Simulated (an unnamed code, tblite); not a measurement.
Forces on C₈H₂₄Si₉, a nanocrystal cut from zinc blende SiC (hydrogen-capped) at its PBE-D4/def2-SVP geometry. Charge 0, multiplicity 1.

The xTB rows come from tblite. Single mean-field runs in def2-TZVP are fitted with def2-universal-jkfit.

GFN2-xTB (tblite), largest force 0.84 eV/Å:

```xyz
41
positions Å, forces eV/Å
C     2.031    0.344    2.971    0.040   -0.047    0.657
C    -0.701   -1.630    1.841   -0.357   -0.373    0.628
C    -1.518    2.155   -1.866   -0.151    0.390   -0.202
C    -2.240   -0.521   -0.577   -0.484   -0.360    0.129
C     0.095    1.142    0.593    0.000    0.096    0.022
C     1.979   -1.290    0.312    0.463   -0.329   -0.346
C     0.357   -0.246   -2.168    0.351   -0.257   -0.432
C    -0.327   -2.976   -0.867   -0.077   -0.787   -0.285
Si    1.048    1.733    2.131   -0.076    0.486    0.035
Si   -0.606    2.681   -0.285    0.075    0.411    0.203
Si   -1.341   -0.037    1.033   -0.209    0.387    0.239
Si    3.033   -0.759    1.798    0.477   -0.108    0.039
Si    0.572   -2.499    0.734    0.273   -0.321    0.315
Si   -2.968    1.005   -1.436   -0.484    0.131   -0.093
Si   -0.314    1.292   -3.055    0.134    0.164   -0.443
Si   -1.050   -1.453   -1.736   -0.275    0.031   -0.442
Si    1.294    0.239   -0.586    0.288    0.392   -0.054
H     2.728    0.812    3.701   -0.466   -0.354   -0.392
H     1.338   -0.288    3.564    0.480    0.415   -0.298
H    -1.569   -2.311    1.989    0.573    0.399    0.007
H    -0.289   -1.426    2.852   -0.299   -0.171   -0.682
H    -1.916    3.071   -2.357    0.240   -0.597    0.293
H    -3.077   -1.204   -0.305    0.489    0.415   -0.199
H     2.663   -1.817   -0.394   -0.406    0.304    0.431
H     1.074   -0.762   -2.848   -0.460    0.317    0.387
H    -1.141   -3.698   -0.638    0.573    0.424   -0.199
H     0.372   -3.492   -1.562   -0.490    0.263    0.481
H     0.080    2.342    3.116    0.361   -0.193   -0.305
H     2.016    2.809    1.707   -0.318   -0.365    0.204
H    -1.548    3.410    0.642    0.326   -0.202   -0.328
H     0.523    3.619   -0.633   -0.410   -0.268    0.118
H    -2.295    0.680    1.959    0.189   -0.218   -0.173
H     3.543   -1.971    2.539   -0.157    0.422   -0.255
H     4.227    0.017    1.302   -0.394   -0.295    0.193
H     1.137   -3.720    1.419   -0.177    0.293   -0.187
H    -3.940    1.711   -0.523    0.295   -0.257   -0.337
H    -3.712    0.608   -2.688    0.217    0.140    0.443
H    -1.024    0.898   -4.327    0.268    0.148    0.407
H     0.814    2.225   -3.423   -0.391   -0.333    0.082
H    -1.780   -1.864   -2.993    0.186    0.041    0.311
H     2.432    1.169   -0.936   -0.218   -0.232    0.028
```

r2SCAN-D4/def2-TZVP (unnamed code), largest force 0.52 eV/Å:

```
C 0.011 -0.023 0.203
C -0.066 -0.076 0.180
C -0.053 0.111 -0.062
C -0.105 -0.066 0.021
C 0.009 0.035 0.003
C 0.088 -0.049 -0.068
C 0.068 -0.042 -0.092
C -0.023 -0.187 -0.065
Si -0.009 -0.026 -0.035
Si 0.006 -0.073 -0.016
Si 0.022 0.006 -0.055
Si -0.048 0.013 -0.020
Si -0.011 0.050 -0.039
Si 0.094 -0.008 0.012
Si -0.024 -0.025 0.085
Si 0.032 0.055 0.039
Si -0.051 -0.025 0.046
H -0.298 -0.200 -0.319
H 0.331 0.295 -0.261
H 0.369 0.286 -0.076
H -0.194 -0.095 -0.474
H 0.168 -0.385 0.205
H 0.344 0.276 -0.111
H -0.275 0.205 0.284
H -0.299 0.209 0.279
H 0.353 0.323 -0.095
H -0.300 0.231 0.307
H 0.203 -0.132 -0.213
H -0.210 -0.229 0.093
H 0.204 -0.155 -0.197
H -0.245 -0.203 0.077
H 0.194 -0.147 -0.191
H -0.106 0.258 -0.163
H -0.254 -0.168 0.110
H -0.118 0.250 -0.141
H 0.205 -0.155 -0.201
H 0.156 0.085 0.272
H 0.156 0.088 0.270
H -0.245 -0.203 0.076
H 0.150 0.084 0.258
H -0.231 -0.189 0.073
```

PBE0-D4/def2-TZVP (unnamed code), largest force 0.55 eV/Å:

```
C 0.004 -0.023 0.207
C -0.075 -0.074 0.178
C -0.047 0.109 -0.055
C -0.096 -0.067 0.027
C 0.007 0.019 -0.003
C 0.079 -0.046 -0.080
C 0.073 -0.048 -0.077
C -0.021 -0.191 -0.073
Si -0.013 -0.105 -0.088
Si 0.003 -0.182 -0.041
Si 0.101 -0.019 -0.145
Si -0.140 0.042 -0.047
Si -0.046 0.161 -0.079
Si 0.206 -0.030 0.038
Si -0.047 -0.062 0.194
Si 0.080 0.128 0.127
Si -0.151 -0.064 0.083
H -0.309 -0.205 -0.345
H 0.334 0.301 -0.291
H 0.394 0.308 -0.092
H -0.186 -0.085 -0.507
H 0.181 -0.415 0.222
H 0.377 0.303 -0.122
H -0.303 0.229 0.310
H -0.326 0.229 0.306
H 0.370 0.355 -0.093
H -0.312 0.258 0.326
H 0.199 -0.135 -0.212
H -0.209 -0.223 0.084
H 0.200 -0.159 -0.196
H -0.238 -0.206 0.077
H 0.200 -0.149 -0.195
H -0.109 0.253 -0.161
H -0.250 -0.165 0.103
H -0.119 0.254 -0.142
H 0.207 -0.153 -0.195
H 0.159 0.082 0.268
H 0.152 0.084 0.271
H -0.241 -0.201 0.081
H 0.152 0.087 0.262
H -0.237 -0.193 0.075
```

Wall time of the runs with 41 atoms in the input: PBE0-D4/def2-TZVP single point in the unnamed code, 7 s on one NVIDIA H100 GPU, with 2 threads; r2SCAN-D4/def2-TZVP single point in the unnamed code, 8 s on one NVIDIA H100 GPU, with 2 threads. They ran on 2 threads of AMD EPYC 7R13, plus one NVIDIA H100 GPU. The times give a sense of scale, and aren't a controlled comparison. The hosts and some GPUs were shared, and the unnamed code was a development build.
